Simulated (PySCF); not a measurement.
Ti(N(SiMe3)2)Cl3, C6H18Cl3NSi2Ti (singlet state).
Structure used (PBE0-D3(BJ)/def2-SVP), in Å, numbered top down from 1:
```
atom  x, y, z in Å
Ti1   -0.2292   -0.7329   -2.3604
N2    -0.1612   -0.3097   -0.6057
Si3   -1.3610    0.8688    0.0670
C4    -1.0657    1.1722    1.8980
C5    -1.1319    2.5067   -0.8397
C6    -3.0898    0.1373   -0.0914
Si7    1.3218   -0.8239    0.2887
C8     2.2963   -2.0946   -0.6918
C9     0.8297   -1.6501    1.8994
C10    2.3871    0.7005    0.5174
H11   -0.0582    1.5417    2.1359
H12   -1.2739    0.2837    2.5105
H13   -1.7820    1.9559    2.1979
H14   -0.4422    2.4076   -1.6903
H15   -0.7189    3.2676   -0.1593
H16   -2.0889    2.8824   -1.2316
H17   -3.4710   -0.1481    0.9014
H18   -3.7888    0.8662   -0.5284
H19   -3.1059   -0.7567   -0.7302
H20    1.7445   -3.0365   -0.8208
H21    3.2009   -2.3073   -0.0975
H22    2.6267   -1.7427   -1.6793
H23    0.0047   -2.3582    1.7243
H24    1.6896   -2.2244    2.2797
H25    0.5248   -0.9415    2.6801
H26    3.3315    0.4391    1.0209
H27    1.8936    1.4856    1.1078
H28    2.6318    1.1176   -0.4720
Cl29   1.5276    0.1734   -3.3374
Cl30  -1.9763    0.2153   -3.2696
Cl31  -0.4271   -2.9057   -2.6304
```

Method: TDDFT CAM-B3LYP/def2-SVPD, vertical, gas phase, core orbitals frozen in the response (PySCF 2.14.0, density-fitted response routines).

Kohn–Sham orbitals with the atoms that hold most of them (Löwdin shares over 4%, at most four atoms; ? is withheld):

```json
{"orbital": "HOMO-3", "ε (eV)": "-10.18", "atoms": "Cl29 16%, Cl30 16%, Cl31 15%, C8 14%"}
{"orbital": "HOMO-2", "ε (eV)": "-10.18", "atoms": "Cl29 14%, C8 14%, Cl31 14%, Cl30 12%"}
{"orbital": "HOMO-1", "ε (eV)": "-10.11", "atoms": "C4 23%, Si3 13%, N2 11%, C6 7%"}
{"orbital": "HOMO", "ε (eV)": "-9.19", "atoms": "?"}
{"orbital": "LUMO", "ε (eV)": "-1.82", "atoms": "?"}
{"orbital": "LUMO+1", "ε (eV)": "-1.72", "atoms": "Ti1 75%, Cl30 9%, Cl31 6%, Cl29 5%"}
{"orbital": "LUMO+2", "ε (eV)": "-1.20", "atoms": "Ti1 67%, Cl30 11%, N2 6%, Cl29 5%"}
```

Question: Which atoms hold the HOMO, and with what shares?

Answer: N2 (bonded to 2 Si and Ti) 34%; Cl31 (bonded to Ti) 9%; Cl29 (bonded to Ti) 9%; C5 (bonded to Si and 3 H) 7%. By element: nitrogen 34%, chlorine 18% or more, carbon 7% or more.

Question: Give the leading atoms of the LUMO.

Answer: Ti1 (bonded to 3 Cl and N) 78%; Cl29 (bonded to Ti) 6%; Cl30 (bonded to Ti) 6%; Cl31 (bonded to Ti) 5%. By element: titanium 78%, chlorine 17%.

Within 0.005 eV of a neighbour in this list lie HOMO-3/HOMO-2 (point group found: C1); within a degenerate set the shares of single atoms can hang on how the components are chosen.

Question: The HOMO–LUMO gap is 7.38 eV. Where does the response calculation put the lowest singlet, and from which orbitals?

Answer: S1 is at 3.62 eV (f = 0.0008), 3.76 eV below the gap, made of HOMO→LUMO (88%). Without the coupling terms of the response equations the lowest excitation would equal the gap.

Question: One configuration dominates each of S1 and S2. Which, and how do the shares of the two leading atoms of either orbital change from the occupied to the empty one?

Answer: 
- S1 (3.62 eV, f 0.0008), HOMO→LUMO (88%): N2 34% → at most 5%, Cl31 9% → 5%, Ti1 at most 7% → 78%, Cl29 9% → 6%; the Löwdin share of titanium is at most 7% in HOMO and 78% in LUMO (ligand-to-metal charge transfer by this measure)
- S2 (3.90 eV, f 0.010), HOMO→LUMO+1 (89%): N2 34% → at most 5%, Cl31 9% → 6%, Ti1 at most 7% → 75%, Cl30 at most 7% → 9%; the Löwdin share of titanium is at most 7% in HOMO and 75% in LUMO+1 (ligand-to-metal charge transfer by this measure)

Hardware: 2 threads of an Intel Xeon Platinum 8259CL at 2.50 GHz, on a shared host. Cost: 6.8 min wall, 14 min CPU (with the writing of density and orbital grids), 4.6 GiB resident at most.
